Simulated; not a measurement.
A set of 12 reactions (hydrogenolysis), with CCSD(T)/CBS values in kJ/mol:

| reaction | ΔE |
| --- | --- |
| `[AlH2][C]1=C[SiH2]C1` + H₂ → `C1=C[SiH2]C1` + `[AlH3]` | -9.0 |
| `CN[SiH](F)Br` + H₂ → `CN[SiH2]F` + HBr | 84.5 |
| `FB1C=CO1` + H₂ → `B1C=CO1` + H–F | 133.3 |
| `OB(S)Cl` + H₂ → `OBS` + HCl | 63.6 |
| `F[SiH](Cl)Cl` + H₂ → `F[SiH2]Cl` + HCl | 82.2 |
| `N=C([SiH3])O[SiH3]` + H₂ → `N=C[SiH3]` + `O[SiH3]` | -21.9 |
| `CC[SiH2]F` + H₂ → `CC[SiH3]` + H–F | 115.8 |
| `N#[C][GeH2][C]#N` + H₂ → `N#[C][GeH3]` + `C#N` | -12.7 |
| `C[Se]CC#N` + H₂ → `N#CC[SeH]` + CH₄ | -55.1 |
| `F[Si]1([GeH3])CS1` + H₂ → `F[SiH]1CS1` + GeH₄ | 2.7 |
| `CBNCO` + H₂ → `CBNC` + H₂O | -82.8 |
| `F/C=C(\F)C(F)(F)F` + H₂ → `C=C(F)C(F)(F)F` + H–F | -127.9 |

Gas-phase electronic energies from the program, PBE0-D4/def2-TZVP geometries. CBS: MP2 limit from def2 TZ/QZ plus the TZ coupled-cluster correction, frozen cores. This one scheme is used for every species. Functionals use def2-TZVPP. B3LYP here is the variant with VWN-RPA as its local correlation; programs differ in this. For Br, Ge, Se outer-core shells are correlated without core-valence functions, which leaves a few kJ/mol of doubt a bond. Scalar relativity is left out up to krypton. One conformer a species, not always the lowest.

Give the mean, mean absolute and largest difference (level minus CCSD(T)/CBS, kJ/mol) for: r2SCAN-D4, B3LYP-D4, ωB97X-V, r2SCAN, PBE0, B3LYP, HF/def2-TZVPP, MP2/def2-TZVPP, SCS-MP2/def2-TZVPP, CCSD/def2-TZVPP, CCSD(T)/def2-TZVPP, MP2/def2-QZVPP, SCS-MP2/def2-QZVPP, HF/CBS(def2). (Best estimate.)

Computed: 
```
             level   mean  mean absolute  largest
         r2SCAN-D4    7.0            7.2     19.8
          B3LYP-D4    2.9            4.6     15.9
           ωB97X-V    1.5            5.2     16.2
            r2SCAN    5.8            6.4     19.5
              PBE0   -2.6            5.2     11.6
             B3LYP   -4.5            8.8    -15.0
     HF/def2-TZVPP  -13.8           16.3    -34.5
    MP2/def2-TZVPP    4.0            4.3     10.3
SCS-MP2/def2-TZVPP    0.0            3.2     -7.2
   CCSD/def2-TZVPP   -4.8            5.8    -11.6
CCSD(T)/def2-TZVPP   -0.7            3.5     -7.8
    MP2/def2-QZVPP    4.4            5.1      8.4
SCS-MP2/def2-QZVPP    0.3            2.0     -5.9
      HF/CBS(def2)  -13.9           16.9    -35.8
```

The largest T1 diagnostic in the set is 0.015, for `B1C=CO1` (customary mark 0.02).

CCSD(T)/CBS is a level of theory with its own doubt, and the functionals carry their triple-zeta basis error, so these figures describe this set and don't rank the functionals.

Wall-clock times of runs on species here (2 to 13 atoms): PBE0-D4/def2-TZVPP single point (34 runs), 0.05 to 5 s each on 2 to 8 threads; r2SCAN-D4/def2-TZVPP single point (34 runs), 0.2 to 6.5 s each on 2 to 8 threads; wB97X-V/def2-TZVPP single point (34 runs), 0.15 to 13 s each on 2 to 8 threads; PBE0-D4/def2-TZVP relaxation (34 runs), 0.15 s to 2.3 min each on 2 to 8 threads, plus one NVIDIA H100 GPU for one of the runs; CCSD(T)/def2-TZVPP single point (34 runs), 0.1 s to 5.1 min each on 2 to 8 threads, plus one NVIDIA H100 GPU for 2 of the runs; PBE0-D4/def2-TZVP vibrational analysis (28 runs), 0.15 s to 3.2 min each on 2 to 8 threads, plus one NVIDIA H100 GPU for one of the runs. They ran on various AMD EPYC, Arm Neoverse and Intel Xeon processors (where recorded). Some hosts and some GPUs were shared, and the program was a development build.
